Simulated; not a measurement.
Values are calculated unless marked as measured or tabulated.
Problem. Valence configurations of Cm (all share [Rn]). Level of theory: scalar-relativistic Kohn-Sham, LDA (Slater exchange, Perdew-Wang correlation), spin-polarised, spherical densities, point nucleus; open shells are filled with parallel spins first (spin-orbit coupling, left out, can overturn this in heavy ions) (a radial shooting solver on a logarithmic mesh with Libxc functionals). Order these by energy: 5f8 7s1 7p1; 5f6 6d2 7s2; 5f7.5 6d1 7s1.5; 5f6.5 6d1.5 7s2; 5f6.5 6d1 7s2 7p0.5; 5f7 7s2 7p1; 5f7 6d1 7s2; 5f6 6d1 7s2 7p1; 5f8 7s2.

Solution. From the lowest, in eV above it: 5f8 7s2 0.000; 5f7 6d1 7s2 0.866; 5f7.5 6d1 7s1.5 1.143; 5f8 7s1 7p1 2.599; 5f7 7s2 7p1 2.605; 5f6.5 6d1.5 7s2 4.034; 5f6.5 6d1 7s2 7p0.5 5.014; 5f6 6d2 7s2 7.898; 5f6 6d1 7s2 7p1 10.545. NIST lists [Rn] 5f7 6d1 7s2 as the ground configuration; this level of theory puts 5f8 7s2 lower, by 0.866 eV. The energies are those of spherical high-spin densities, not of single terms. No valid solution was reached for [Rn] 5f8.5 7s1.5.

Run times: 10 timed runs behind this (1 unconverged or failed) lasted 0.43 to 4.8 s of wall time each (median 0.51 s), on one thread (processor not recorded).
